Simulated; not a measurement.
Reaction (redistribution): `[CH3][Al]([CH3])[OH]` + `C#[C][Zr]([F])([F])[F]` → `C#[C][Al]([CH3])[CH3]` + `[OH][Zr]([F])([F])[F]`

Isolated molecules relaxed with PBE0-D4/def2-TZVP; ΔE leaves out vibrations. CCSD(T)/CBS adds triple-zeta CCSD(T) − MP2 to the extrapolated MP2 energy (def2 sets, frozen cores). DFT in def2-TZVPP. Elements past krypton have def2 core potentials. For Zr outer-core shells are correlated without core-valence functions, which leaves a few kJ/mol of doubt a bond. One conformer a species, not always the lowest.

```csv
level,ΔE (kJ/mol)
B97M-V,-28.8
PBE-QIDH,-32.3
revPBE,-28.9
MP2/CBS(def2),-32.8
```

(1) What does CCSD(T)/CBS give? (An estimate is asked.)

Largest T1 diagnostic among the species: 0.017.

## Answers

(1) The calculation gave: -31.7 kJ/mol. The listed levels differ from it by 2.9, -0.6, 2.8, -1.1 kJ/mol.

At CCSD(T), def2-SVP lies −9.2 kJ/mol from the extrapolated value and def2-TZVPP +4.7 kJ/mol. From BLYP to BHLYP (50 % exact exchange), in def2-TZVPP and without D4, ΔE moves by −5.5 kJ/mol.

CCSD(T)/CBS has its own doubt, a few kJ/mol and more with outer-core shells, so smaller differences from it don't rank the levels.

Wall times of runs on species here (6 to 12 atoms): PBE0-D4/def2-TZVPP single point (4 runs), 1.8 to 6.5 s each; CCSD(T)/def2-TZVPP single point (4 runs), 1.9 to 3.5 min each. They ran on 2 to 4 threads of Arm Neoverse V1 or Arm Neoverse V2 (where recorded). Some hosts were shared, so the times are rough. The program was a development build.
